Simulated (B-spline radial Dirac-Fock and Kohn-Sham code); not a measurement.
# Subshell cross sections of Bh⁴⁺, photon energy 1400 eV

System: bohrium as Bh⁴⁺ in the configuration [Rn] 5f14 6d3 (predicted ground configuration).

Calculated with a radial finite-basis atomic code, using the independent-particle Dirac-Slater model, thresholds from Dirac-Fock. The asymmetry parameter β is from the dipole term alone. Kinetic energies are from the vacuum level. Open shells are spread statistically over j, without multiplet splitting.

The last column is dσ/dΩ = σ/(4π) · [1 + β P₂(cos θ)] at θ = 90° from the polarisation vector of linearly polarised light.

```
  subshell  electrons  binding (eV)  kinetic (eV)  σ (kb)      β  dσ/dΩ (kb/sr)
N5 (4d5/2)          6        1345.3         54.71     301  -0.16           25.9
N6 (4f5/2)          6         876.2         523.8     728   0.52           43.0
N7 (4f7/2)          8         849.5         550.5       ?      ?              ?
   O1 (5s)          2         682.2         717.8    13.0   0.63          0.707
O2 (5p1/2)          2         581.8         818.2    8.19   0.29          0.559
O3 (5p3/2)          4         430.0         970.0    52.3   0.74           2.61
O4 (5d3/2)          4         282.4        1117.6    56.6   0.56           3.24
O5 (5d5/2)          6         260.0        1140.0    88.2   1.07           3.25
O6 (5f5/2)          6         87.98        1312.0    85.2   0.96           3.52
O7 (5f7/2)          8         83.98        1316.0     108   1.00           4.29
   P1 (6s)          2         151.7        1248.3    3.45   0.87          0.154
P2 (6p1/2)          2         116.1        1283.9    2.08   0.66          0.111
P3 (6p3/2)          4         86.34        1313.7    9.89   0.92          0.425
P4 (6d3/2)        1.2         48.01        1352.0    2.12   0.71          0.108
P5 (6d5/2)        1.8         46.06        1353.9    3.18   1.19          0.103
```

**Question.** What are σ and β for N7 (4f7/2)?

**Answer.** σ = 940 kb, the largest of all subshells and 39 % of the total, and β = 0.58, which gives dσ/dΩ = 53.3 kb/sr.
